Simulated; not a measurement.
**Nudged elastic band run: Si₂₀H₈CO**

Input file:

```yaml
crystal:
  lattice:
    - [7.67918, 0.0, 0.0]
    - [0.0, 7.67918, 0.0]
    - [0.0, 0.0, 19.2555]
  atoms:
    - { symbol: H, position: [0.409392, 0.0, 0.0519332] }
    - { symbol: H, position: [0.090608, 0.0, 0.0519332] }
    - { symbol: H, position: [0.909392, 0.0, 0.0519332] }
    - { symbol: H, position: [0.590608, 0.0, 0.0519332] }
    - { symbol: H, position: [0.409392, 0.5, 0.0519332] }
    - { symbol: H, position: [0.090608, 0.5, 0.0519332] }
    - { symbol: H, position: [0.909392, 0.5, 0.0519332] }
    - { symbol: H, position: [0.590608, 0.5, 0.0519332] }
    - { symbol: Si, position: [0.25, 0.0, 0.0968814] }
    - { symbol: Si, position: [0.75, 0.0, 0.0968814] }
    - { symbol: Si, position: [0.25, 0.5, 0.0968814] }
    - { symbol: Si, position: [0.75, 0.5, 0.0968814] }
    - { symbol: Si, position: [0.25002967, 0.25034997, 0.16343481] }
    - { symbol: Si, position: [0.75002031, 0.24963909, 0.16435823] }
    - { symbol: Si, position: [0.24999572, 0.75085356, 0.17047714] }
    - { symbol: Si, position: [0.74998805, 0.74883103, 0.17080691] }
    - { symbol: Si, position: [0.00087946, 0.25100827, 0.23237102] }
    - { symbol: Si, position: [0.49915971, 0.25110447, 0.23238694] }
    - { symbol: Si, position: [0.00092464, 0.74753121, 0.24441709] }
    - { symbol: Si, position: [0.49905298, 0.74754276, 0.24442575] }
    - { symbol: Si, position: [-0.01478258, 0.01326946, 0.30877893] }
    - { symbol: Si, position: [0.51478439, 0.01331252, 0.30875428] }
    - { symbol: Si, position: [0.01768148, 0.48603817, 0.31204531] }
    - { symbol: Si, position: [0.48207588, 0.48612286, 0.31211529] }
    - { symbol: Si, position: [0.24995765, 0.12105072, 0.35940867] }
    - { symbol: Si, position: [0.74995826, 0.08224556, 0.38372644] }
    - { symbol: Si, position: [0.24982517, 0.42792033, 0.39378446] }
    - { symbol: Si, position: [0.7498816, 0.37006265, 0.34527523] }
    - { symbol: C, position: [0.25052941, 0.00067444, 0.44258231] }
    - { symbol: O, position: [0.25161134, -0.07808877, 0.49335465] }
basis:
  ecutwfc: 420.0
kpoints:
  mp_grid: { grid: [2, 2, 1] }
hamiltonian:
  xc: pbe
  pseudopotentials: { kind: paw, paw: { folder: soft_1 } }
scf:
  occupations: { method: fermi_dirac, width: 0.02 }
  lower_state_search: "off"
neb:
  images: 5
  f_tol: 0.03
  initial_path: idpp
  max_iterations: 22
  spring: 1.0
  constraints: [{ sites: [0, 1, 2, 3, 4, 5, 6, 7, 8, 9, 10, 11] }]
  final_atoms:
    - { symbol: H, position: [0.40939201, 0.0, 0.05193321] }
    - { symbol: H, position: [0.09060797, 0.0, 0.05193321] }
    - { symbol: H, position: [0.90939198, 0.0, 0.05193321] }
    - { symbol: H, position: [0.59060795, 0.0, 0.05193321] }
    - { symbol: H, position: [0.40939201, 0.49999998, 0.05193321] }
    - { symbol: H, position: [0.09060797, 0.49999998, 0.05193321] }
    - { symbol: H, position: [0.90939198, 0.49999998, 0.05193321] }
    - { symbol: H, position: [0.59060795, 0.49999998, 0.05193321] }
    - { symbol: Si, position: [0.24999999, 0.0, 0.09688141] }
    - { symbol: Si, position: [0.74999997, 0.0, 0.09688141] }
    - { symbol: Si, position: [0.24999999, 0.49999998, 0.09688141] }
    - { symbol: Si, position: [0.74999997, 0.49999998, 0.09688141] }
    - { symbol: Si, position: [0.26254767, 0.25032711, 0.16457263] }
    - { symbol: Si, position: [0.75206953, 0.25027332, 0.16518473] }
    - { symbol: Si, position: [0.25246521, 0.75103883, 0.17024836] }
    - { symbol: Si, position: [0.73440266, 0.74816972, 0.16871621] }
    - { symbol: Si, position: [0.00985066, 0.26310643, 0.22902816] }
    - { symbol: Si, position: [0.50652269, 0.24478004, 0.23952416] }
    - { symbol: Si, position: [-0.00987083, 0.74658075, 0.23335578] }
    - { symbol: Si, position: [0.49465238, 0.74570501, 0.2519716] }
    - { symbol: Si, position: [0.00503531, 0.0068139, 0.29317945] }
    - { symbol: Si, position: [0.52036505, 0.01201651, 0.32392587] }
    - { symbol: Si, position: [-0.03593943, 0.50422506, 0.30556486] }
    - { symbol: Si, position: [0.49560199, 0.4769574, 0.31858321] }
    - { symbol: Si, position: [0.2341234, 0.06014057, 0.36506617] }
    - { symbol: Si, position: [0.8520001, 0.18325884, 0.37592643] }
    - { symbol: Si, position: [0.20512014, 0.40862331, 0.36884814] }
    - { symbol: Si, position: [0.74787591, 0.46905558, 0.39240549] }
    - { symbol: C, position: [0.10348293, 0.22129619, 0.41136945] }
    - { symbol: O, position: [0.67459653, 0.04265691, 0.38489696] }
  order_check: false
```

Launched with:

```bash
$ dft run input.yaml --threads 2 --pin off --max-ram 5120MiB --backend cpu --events-out ev --progress --plain --runs-dir out
```

Output, in part (warnings, iteration lines):

```
NEB end point (image 0): max|allowed force component| = 1.156e-2 eV/Å (the criterion of neb.relax_end_points is 1.000e-2)
NEB end point (image 6): max|allowed force component| = 2.749e-2 eV/Å (the criterion of neb.relax_end_points is 1.000e-2)
NEB iter   1: max|band force component| = 6.301e0 eV/Å  barrier→ = 9.4322 eV  barrier← = 9.3114 eV  Δτ_max = 0.2000 Å  (107 SCF iters)
NEB iter   2: max|band force component| = 7.002e0 eV/Å  barrier→ = 7.8672 eV  barrier← = 7.7464 eV  Δτ_max = 0.1051 Å  (56 SCF iters)
NEB iter   3: max|band force component| = 3.978e0 eV/Å  barrier→ = 7.1197 eV  barrier← = 6.9989 eV  Δτ_max = 0.1040 Å  (54 SCF iters)
NEB iter   4: max|band force component| = 7.067e0 eV/Å  barrier→ = 6.4414 eV  barrier← = 6.3206 eV  Δτ_max = 0.0508 Å  (50 SCF iters)
NEB iter   5: max|band force component| = 4.468e0 eV/Å  barrier→ = 6.0956 eV  barrier← = 5.9748 eV  Δτ_max = 0.1038 Å  (47 SCF iters)
NEB iter   6: max|band force component| = 4.124e0 eV/Å  barrier→ = 5.3393 eV  barrier← = 5.2185 eV  Δτ_max = 0.2000 Å  (49 SCF iters)
NEB iter   7: max|band force component| = 3.083e0 eV/Å  barrier→ = 3.9163 eV  barrier← = 3.7955 eV  Δτ_max = 0.2000 Å  (54 SCF iters)
NEB iter   8: max|band force component| = 1.026e1 eV/Å  barrier→ = 4.7977 eV  barrier← = 4.6769 eV  Δτ_max = 0.1024 Å  (54 SCF iters)
NEB iter   9: max|band force component| = 1.090e0 eV/Å  barrier→ = 3.4562 eV  barrier← = 3.3354 eV  Δτ_max = 0.2000 Å  (50 SCF iters)
NEB iter  10: max|band force component| = 7.046e-1 eV/Å  barrier→ = 3.3101 eV  barrier← = 3.1894 eV  Δτ_max = 0.2000 Å  (52 SCF iters)
NEB iter  11: max|band force component| = 1.104e0 eV/Å  barrier→ = 3.0022 eV  barrier← = 2.8814 eV  Δτ_max = 0.1039 Å  (51 SCF iters)
NEB iter  12: max|band force component| = 9.487e-1 eV/Å  barrier→ = 2.7352 eV  barrier← = 2.6144 eV  Δτ_max = 0.1006 Å  (48 SCF iters)
NEB iter  13: max|band force component| = 9.130e-1 eV/Å  barrier→ = 2.5156 eV  barrier← = 2.3948 eV  Δτ_max = 0.1003 Å  (45 SCF iters)
NEB iter  14: max|band force component| = 8.142e-1 eV/Å  barrier→ = 2.3157 eV  barrier← = 2.1950 eV  Δτ_max = 0.2000 Å  (46 SCF iters)
NEB iter  15: max|band force component| = 8.628e-1 eV/Å  barrier→ = 2.3096 eV  barrier← = 2.1888 eV  Δτ_max = 0.2000 Å  (48 SCF iters)
NEB iter  16: max|band force component| = 3.594e0 eV/Å  barrier→ = 2.7065 eV  barrier← = 2.5857 eV  Δτ_max = 0.1053 Å  (46 SCF iters)
NEB iter  17: max|band force component| = 1.149e0 eV/Å  barrier→ = 2.8257 eV  barrier← = 2.7050 eV  Δτ_max = 0.2000 Å  (47 SCF iters)
NEB iter  18: max|band force component| = 1.928e0 eV/Å  barrier→ = 3.1226 eV  barrier← = 3.0019 eV  Δτ_max = 0.1064 Å  (49 SCF iters)
NEB iter  19: max|band force component| = 8.359e-1 eV/Å  barrier→ = 2.7936 eV  barrier← = 2.6728 eV  Δτ_max = 0.2000 Å  (48 SCF iters)
NEB iter  20: max|band force component| = 1.360e0 eV/Å  barrier→ = 1.9710 eV  barrier← = 1.8503 eV  Δτ_max = 0.1092 Å  (50 SCF iters)
NEB iter  21: max|band force component| = 3.218e0 eV/Å  barrier→ = 1.8159 eV  barrier← = 1.6952 eV  Δτ_max = 0.0519 Å  (46 SCF iters)
NEB iter  22: max|band force component| = 9.031e-1 eV/Å  barrier→ = 1.7639 eV  barrier← = 1.6431 eV  Δτ_max = 0.1078 Å  (41 SCF iters)
Error: NEB band did not converge after 22 iterations: max|band force component| = 9.03e-1 eV/Å (threshold 3.0e-2); raise `neb.max_iterations` in a new run, which can start from the last band evaluated (`neb.initial_path`, with `crystal.atoms` and `neb.final_atoms` set to its first and last images), …
```

It did not converge within its limit. The band didn't meet its force threshold, so its energies are provisional: the largest band force was still 0.90 eV/Å, and over the last iterations the top moved between 1.76 and 1.97 eV. Neighbouring images lie up to 1.8 Å apart, so the band is torn or far too coarse. Limits of this set-up: coarse k mesh, thin slab, slab without dipole correction, no dispersion correction for a molecule that may bind weakly.

Final band (atoms are numbered from 1 in the order of the input):

```csv
image,path coordinate (Å),energy (eV),Si22–Si26 (Å),C29–O30 (Å),Si22–O30 (Å)
0,0.00,0.00,2.37,1.15,4.15
1,1.79,0.34,2.38,1.15,4.24
2,3.57,1.76,2.42,1.41,3.17
3,5.35,1.03,2.31,2.96,1.76
4,7.10,1.41,2.49,2.98,1.74
5,8.69,0.93,2.71,3.79,1.71
6,10.28,0.12,3.04,3.60,1.68
```

Time of the run: 31 min on 2 threads of Arm Neoverse V2, with other jobs on the host, peak memory 2.6 GiB.
